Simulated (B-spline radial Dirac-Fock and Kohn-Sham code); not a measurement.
Scattering functions of Sc⁺

System: Sc⁺ in the configuration [Ar] 3d1 4s1, inside a Watson sphere of charge -1 and radius 2.2 Å (a model of the Madelung potential; inside it an electron's potential energy is raised by 6.5 eV).

The run's input, task.json:

```json
{"items": [{
  "Z": 21,
  "q": 1,
  "cfg": [[1, 0, 2], [2, 0, 2], [2, 1, 6], [3, 0, 2], [3, 1, 6], [3, 2, 1], [4, 0, 1]],
  "A": 45,
  "rrms": 3.5459,
  "watson": [-1, 2.2],
  "do": ["scatter"],
  "s": [0.0, 0.08, 0.1, 0.12, 0.15, 0.18, 0.22, 0.27, 0.33, 0.4, 0.49, 0.59, 0.72, 0.88, 1.07, 1.3, 1.58, 1.92, 2.34, 2.85, 3.47, 4.22, 5.14],
  "pz": [0, 0.1, 0.2, 0.3, 0.4, 0.5, 0.6, 0.8, 1.0, 1.2, 1.4, 1.6, 1.8, 2.0, 2.5, 3.0, 4.0, 5.0, 7.0, 10.0, 15.0, 20.0, 30.0, 40.0, 60.0, 100.0],
  "hv_scatter": [1000, 5000, 10000, 17479.3, 20000, 30000, 100000, 500000]
}]}
```

Launch: `python xray_run.py task.json out`

The computed values come from an atomic code on a B-spline grid: Dirac-Fock densities. f₀ is the Fourier transform of the spherical electron density, S the Waller-Hartree incoherent function, and s = sin θ/λ.

```csv
s (Å⁻¹),f₀,S
0,20.000,0.000
0.08,18.707,1.638
0.1,18.147,2.183
0.12,17.563,2.710
0.15,16.674,3.494
0.18,15.786,4.282
0.22,14.619,5.313
0.27,13.221,6.514
0.33,11.698,7.794
0.4,10.217,9.078
0.49,8.805,10.428
0.59,7.762,11.575
0.72,6.882,12.681
0.88,6.071,13.745
1.07,5.171,14.814
1.3,4.130,15.883
1.58,3.084,16.852
1.92,2.232,17.631
2.34,1.663,18.222
2.85,1.339,18.678
3.47,1.133,19.066
4.22,0.945,19.400
5.14,0.740,19.663
```

f₀ starts at the number of electrons, 20, and has fallen to half at s ≈ 0.41 Å⁻¹. The sum of ⟨r²⟩ over the electrons is 33.23 bohr².
